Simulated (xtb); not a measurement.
C3H4F2O2, SMILES FC1(OCOC1)F. All values are semi-empirical tight-binding results from xtb (GFN2-xTB unless named), good for trends rather than for accurate numbers. Geometry optimised at GFN2-xTB. The values are those of a single conformer.

Optimised geometry:

Bonds (Å): F1–C2 1.349, C2–F3 1.360, C2–C4 1.544, C2–O7 1.356, C4–O5 1.406, C4–H8 1.089, C4–H9 1.098, O5–C6 1.392, C6–O7 1.420, C6–H10 1.092, C6–H11 1.105. Angles (°): F1–C2–F3 104.3, F1–C2–C4 113.0, F1–C2–O7 110.6, F3–C2–C4 111.2, F3–C2–O7 111.6, C4–C2–O7 106.3, C2–C4–O5 102.8, C2–C4–H8 112.4, C2–C4–H9 109.0, O5–C4–H8 109.4, O5–C4–H9 112.1, H8–C4–H9 110.9, C4–O5–C6 105.7, O5–C6–O7 106.6, O5–C6–H10 109.8, O5–C6–H11 111.7, O7–C6–H10 109.0, O7–C6–H11 109.0, H10–C6–H11 110.7, C2–O7–C6 107.5.

orbital gap: 10.89 eV
dipole moment: 2.77 D
zero-point energy: 46.1 kcal/mol
G − E(el) at 298.15 K (modified RRHO): 27.2 kcal/mol
static polarisability (D4 model): 46.7 bohr³
solvation energy, GFN2-xTB/ALPB(water): -2.8 kcal/mol
solvation energy, GFN2-xTB/ALPB(acetone): -5.3 kcal/mol

Computed IR lines (harmonic; lines under 4 % of the strongest left out, lines within 3 cm⁻¹ merged):
ν (cm⁻¹): 218 (w), 403 (w), 475 (w), 488 (w), 849 (w), 905 (m), 980 (m), 1019 (w), 1071 (s), 1097 (w), 1120 (m), 1146 (vs), 1189 (m), 1202 (w), 1271 (w), 1303 (w), 2830 (m), 2913 (w) (against the strongest line: vs over 80 %, s over 45 %, m over 15 %, w over 4 %, vw less)

**Question.** Give the atomic charges and the Wiberg bond orders between heavy atoms. (An estimate is asked for; the answer gives what the named calculation found.)

**Answer.** charges (e) F1 -0.21, C2 0.46, F3 -0.23, C4 0.05, O5 -0.29, C6 0.21, O7 -0.30, H8 0.09, H9 0.07, H10 0.09, H11 0.05. Bond orders F1–C2 0.94, C2–F3 0.92, C2–C4 0.94, C4–O5 0.99, O5–C6 1.00, C2–O7 1.03, C6–O7 0.94.
